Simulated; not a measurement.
The numbers below are computed, except where a source is named.
Pa, 91 electrons, occupied as [Hg] 5f4 6p4 6d1 7s2 (not the ground configuration). Level of theory: scalar-relativistic Kohn-Sham, RPBE, spin-polarised, spherical densities, point nucleus; open shells are filled with parallel spins first (spin-orbit coupling, left out, can overturn this in heavy ions) (a radial shooting solver on a logarithmic mesh with Libxc functionals).

Normalised radial functions P(r) = r R(r), r in bohr:

```
   r/bohr * 5f up (the largest magnitude, 0.788, reaches the edge; | marks zero)
 0.001462                             *
 0.002013                             *
 0.002794                             *
 0.003848                             *
 0.005342                             *
 0.007356                             *
  0.01021                             *
  0.01406                             *
  0.01952                             *
  0.02688                             *
  0.03732                             *
  0.05139                             |*
  0.07135                             | *
  0.09825                             |   *
   0.1364                             |       *
   0.1878                             |           *
   0.2607                             |            *
   0.3591                             |       *
   0.4985                         *   |
   0.6865           *                 |
   0.9529   *                         |
    1.312  *                          |
    1.822       *                     |
    2.509               *             |
    3.483                     *       |
    4.796                         *   |
    6.658                            *|
    9.169                             *
    12.73                             *
```

5f up: eigenvalue -2.383 eV, 1 radial node at r = 0.450 bohr, <r> = 1.69 bohr, 90 % of the charge inside 2.83 bohr.

Time and hardware: the calculation behind this took 0.52 s (wall time) on one thread (processor not recorded).
